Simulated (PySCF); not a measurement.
NO2, charge -1, singlet, at a GFN2-xTB geometry (a state made from the parent by changing its charge) (in this run its highest filled SCF level lies above zero, so its values depend strongly on the basis, on diffuse functions most of all). Base run: DF-PBE0/def2-SVP (PySCF).

Here is a job for PySCF.
```python
from pyscf import gto, scf, dft

mol = gto.M(
    atom='''
O     1.08426907   -0.21140789   -0.00015868
N     0.00420718    0.46024537    0.01152242
O    -1.08795035   -0.19130681   -0.00992344
''',
    basis='def2-svp',
    charge=-1,
    verbose=3,
)

mf = dft.RKS(mol)
mf.xc = 'pbe0'
mf = mf.density_fit(auxbasis='def2-universal-jkfit')
mf.kernel()
```

Each row names what was changed in the base input (with any setting that the change needs).

| change | basis functions | E (Eh) | HOMO (eV) | HOMO-LUMO gap (eV) |
|---|---|---|---|---|
| base | 42 | -204.74971 | 1.20 | 5.50 |
| basis = 3-21G | 27 | -203.71789 | 2.44 | 5.24 |
| basis = pcseg-0 | 27 | -204.29666 | 1.38 | 5.27 |
| basis = def2-SV(P) | 42 | -204.74971 | 1.20 | 5.50 |
| basis = 6-31G** | 42 | -204.90206 | 1.32 | 5.52 |
| basis = 6-311G** | 54 | -204.96737 | 0.98 | 5.51 |
| basis = 6-311++G** | 66 | -205.00104 | -0.26 | 5.44 |
| basis = aug-cc-pVDZ | (withheld) | (withheld) | (withheld) | 5.44 |
| basis = 6-311+G(2d,p) | 81 | -205.00528 | -0.21 | 5.47 |
| basis = pc-2 | 90 | -205.01909 | 0.17 | 5.50 |
| basis = def2-TZVP | 93 | -205.01625 | 0.27 | 5.55 |
| basis = cc-pVQZ | 165 | -205.02199 | 0.29 | 5.55 |
| basis = def2-QZVP | 171 | -205.03021 | 0.07 | 5.50 |

Task: Fill in the missing entries.

Result: 
- basis = aug-cc-pVDZ, basis functions: 69
- basis = aug-cc-pVDZ, E (Eh): -204.97665
- basis = aug-cc-pVDZ, HOMO (eV): -0.25

Totals compare only among sets that treat the same electrons; sets with core potentials leave the core out.
